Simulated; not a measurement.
Calculated with an electronic-structure code (gas phase, PBE0-D4/def2-TZVP geometries, no zero-point term in ΔE). CBS: MP2 limit from def2 TZ/QZ plus the TZ coupled-cluster correction, frozen cores. This one scheme is used for every species. DFT in def2-TZVPP. HSE06 is defined as in plane-wave codes. Elements past krypton have def2 core potentials. For I outer-core shells are correlated without core-valence functions, which leaves a few kJ/mol of doubt a bond. One conformer a species, not always the lowest.

Reaction (ligand exchange at the Al–I bond): `[I][Al]1[CH2][CH2]1` + NH₃ → `[NH2][Al]1[CH2][CH2]1` + HI

```
      level  ΔE (eV)
    PBE0-D4     0.75
 r2SCAN0-D4     0.75
     B2PLYP     0.67
       BLYP     0.61
       PBE0     0.75
      HSE06     0.75
      BHLYP     0.66
HF/def2-SVP     0.68
```

(1) What does CCSD(T)/CBS give? (Estimate.)

Largest T1 diagnostic among the species: 0.011.

Results:

(1) Computed: +0.74 eV. The listed levels differ from it by 0.01, 0.01, -0.07, -0.13, 0.01, 0.01, -0.08, -0.06 eV.

From PBE to PBE0 (25 % exact exchange), in def2-TZVPP and without D4, ΔE moves by +0.03 eV. Leaving LDA and LC-ωPBE aside and taking each functional with its dispersion term where it has one, the values, not all of them listed here, spread over 0.19 eV, from CAM-B3LYP-D4 to PBE-QIDH. LDA lies −0.10 eV from PBE without D4.

CCSD(T)/CBS has its own doubt, a few kJ/mol and more with outer-core shells, so smaller differences from it don't rank the levels.

Wall times of runs on species here (2 to 10 atoms): PBE0-D4/def2-TZVPP single point (4 runs), 0.35 to 3.7 s each; B3LYP-D4/def2-TZVPP single point (4 runs), 0.4 to 5.5 s each; LC-wPBE/def2-TZVPP single point (3 runs), 0.75 to 3 s each; PBE0-D4/def2-TZVP vibrational analysis (4 runs), 3.6 s to 2.4 min each. They ran on 2 threads of various AMD EPYC, Arm Neoverse and Intel Xeon processors (where recorded). Some hosts were shared with other jobs. The program was a development build.
